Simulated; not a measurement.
Input: A basis named .json is the Basis Set Exchange file of that set.

Input:
```yaml
crystal:
  periodic: [false, false, false]
  atoms:
    - {symbol: B, position_ang: [-0.21756151, -0.02968215, -0.05443514]}
    - {symbol: H, position_ang: [0.43587359, -0.51872381, 0.89116301]}
    - {symbol: H, position_ang: [0.65193396, 0.66713454, -0.61898733]}
basis:
  gaussian:
    orbitals: cc-pVQZ
    fitting: {mean_field: def2-universal-jkfit, correlation: cc-pVQZ-RIFIT.json}
total_charge: -1
magnetization: {spin_polarized: false}
correlation: {method: mp2, electrons: outside_noble_gas}
```

**Question.** Which total energy does the run end on?

**Answer.** -25.84246 Eh (RI-MP2/cc-pVQZ). The basis has 115 functions.
